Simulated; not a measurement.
Species: Yb2+. Configuration: [Kr] 4d10 4f14 5s2 5p5.5 6s0.5 (fractional occupations, a model configuration). All-electron calculation, Dirac Kohn-Sham, PBE, spin-unpolarised, spherical densities, finite nucleus; open shells fill j = l - 1/2 first; Fermi nuclear charge, rms radius 5.3108 fm. Program: a radial shooting solver on a logarithmic mesh with Libxc functionals.

Normalised radial functions P(r) = r R(r) (large component), r in bohr:

```
   r/bohr * 4f7/2, o 6s1/2, + 5d5/2 (the largest magnitude, 1.12, reaches the edge; | marks zero, & curves that meet)
 0.001782                             &o
 0.002415                             &o
 0.003273                             &o
 0.004436                             &o
 0.006011                             &o
 0.008082                             &o
  0.01095                             &o
  0.01485                             &o
  0.02012                             &
  0.02727                             &
  0.03695                           o *+
  0.05008                           o * +
  0.06788                           o |* +
  0.09199                             o * +
   0.1247                             | o +*
    0.169                             |  &     *
    0.229                             +o              *
   0.3103                         +o  |                      *
   0.4206                      + o    |                          *
     0.57                         +   o                          *
   0.7725                             | +   o                *
    1.039                             |      o  +      *
    1.408                             |o         *   +
    1.908                    o        |     *         +
    2.586              o              |  *          +
    3.504               o             |*       +
    4.749                     o       *   +
    6.436                           o *+
    8.723                             &
```

4f7/2: eigenvalue -19.742 eV, 0 radial nodes, <r> = 0.781 bohr, 90 % of the charge inside 1.37 bohr. 6s1/2: eigenvalue -16.324 eV, 5 radial nodes at r = 0.0236, 0.0939, 0.244, 0.565, 1.44 bohr, <r> = 3.19 bohr, 90 % of the charge inside 4.59 bohr. 5d5/2 (empty): eigenvalue -14.802 eV, 2 radial nodes at r = 0.231, 0.707 bohr, <r> = 2.36 bohr, 90 % of the charge inside 3.68 bohr.

Timing: the run behind this took 0.22 s of wall time on one thread (processor not recorded).
